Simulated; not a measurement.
Question: The mean radii <r> (bohr) of the occupied orbitals of an atom or ion are listed with their occupations. Method: Dirac Kohn-Sham, PBE, spin-unpolarised, spherical densities, point nucleus; computed with a radial shooting solver on a logarithmic mesh with Libxc functionals.

orbital     occ.      <r>
1s1/2          2  0.01216
2s1/2          2  0.05021
2p1/2          2  0.04023
2p3/2          4  0.05148
3s1/2          2   0.1313
3p1/2          2   0.1228
3p3/2          4   0.1430
3d3/2          4   0.1227
3d5/2          6   0.1285
4s1/2          2   0.2835
4p1/2          2   0.2808
4p3/2          4   0.3193
4d3/2          4   0.3132
4d5/2          6   0.3243
4f5/2          6   0.3075
4f7/2          8   0.3128
5s1/2          2   0.5772
5p1/2          2   0.5953
5p3/2          4   0.6752
5d3/2          4   0.7371
5d5/2          6   0.7637
6s1/2          2    1.230
6p1/2          2    1.341
6p3/2          4    1.543
5f5/2    3.42857    1.008
5f7/2    4.57143    1.030

Name the element and its charge. Open shells, if any, are shared by 2j + 1.

Answer: Z = 99, einsteinium, charge +5: Es5+ in [Rn] 5f8. The 1s radius gives Z: for a bare nucleus <r> = (2 gamma + 1)/(2Z) with gamma = sqrt(1 - (Z/c)^2), 0.01203 bohr for Z = 99, and screening makes it slightly larger (0.01216 here). The occupations add up to 94, and the charge is Z minus that.

The calculation behind this took 0.22 s of wall time on one thread (processor not recorded).
